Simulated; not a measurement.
Charge is removed step by step from the 6s down level of the seaborgium ion Sg9+, starting from [Xe] 4f14 5d10 5f11 6s(up 1, down 1) 6p6. All-electron calculation, scalar-relativistic Kohn-Sham, BLYP, spin-polarised, spherical densities, finite nucleus; open shells are filled with parallel spins first (spin-orbit coupling, left out, can overturn this in heavy ions); Fermi nuclear charge, rms radius 5.97 fm (estimated from 0.836 A^(1/3) + 0.57 fm). Program: a radial shooting solver on a logarithmic mesh with Libxc functionals.

removed (e)  E - E(0) (eV)  eigenvalue (eV)  E minus straight line (eV)
0                    0.000          -220.81                       0.000
0.1                 22.161          -222.81                      -0.903
0.2                 44.522          -224.81                      -1.606
0.3                 67.084          -226.82                      -2.109
0.4                 89.845          -228.82                      -2.412
0.5                 112.81          -230.84                      -2.514
0.6                 135.97          -232.85                      -2.414
0.7                 159.34          -234.87                      -2.114
0.8                 182.90          -236.89                      -1.611
0.9                 206.67          -238.91                      -0.907
1                   230.64          -240.93                       0.000

Removing the whole electron costs 230.64 eV by Delta-SCF, against 220.81 eV from minus the eigenvalue at the starting occupation. Slater's transition state (half an electron removed) gives 230.84 eV. Integrating minus the eigenvalue over the occupation (Janak's theorem) gives 230.85 eV. In this scalar-relativistic scheme the density is built from large components alone, so the theorem holds only approximately. The mean slope of the eigenvalue, de/dn, is 20.1 eV per electron.

Time and hardware: 11 timed runs behind this needed 0.41 to 0.42 s of wall time each (median 0.42 s), on one thread (processor not recorded).
